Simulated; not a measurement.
Series: colour centres in nanodiamond models. Isolated molecules, 0 K electronic values unless said otherwise. Each species was relaxed from one start; no search for lower structures was made at this level. In the def2 sets, heavy atoms carry core potentials.

Quantity: triplet minus broken-symmetry singlet energy (relaxed triplet; unrestricted singlet at the geometry of the restricted one, not spin-projected), in kcal/mol. Levels without diffuse functions put anions too high.

Level 1: B3LYP-D3(BJ)/def2-SVP // PBE-D3(BJ)/def2-SVP
Level 2: CAM-B3LYP-D3(BJ)/def2-SVP // PBE-D3(BJ)/def2-SVP
Level 3: PBE-D3(BJ)/def2-SVP

```json
[
 {"species": "neutral vacancy in C34H36, multiplicity 3", "level 1": "-6.62", "level 2": "-7.25", "level 3": "-3.95"},
 {"species": "OV0 centre in C33OH36, multiplicity 3", "level 1": "-9.89", "level 2": "-10.6", "level 3": "-7.49"},
 {"species": "NV- centre in C33NH36, multiplicity 3", "level 1": "-9.43", "level 2": "-10.2", "level 3": "-6.91"},
 {"species": "BV- centre in C33BH36, multiplicity 3", "level 1": "-9.39", "level 2": "-10.3", "level 3": "-7.30"},
 {"species": "neutral split-vacancy SnV centre in an H-ended diamond cluster, multiplicity 3", "level 1": "-8.07", "level 2": "-10.2", "level 3": "-5.57"}
]
```
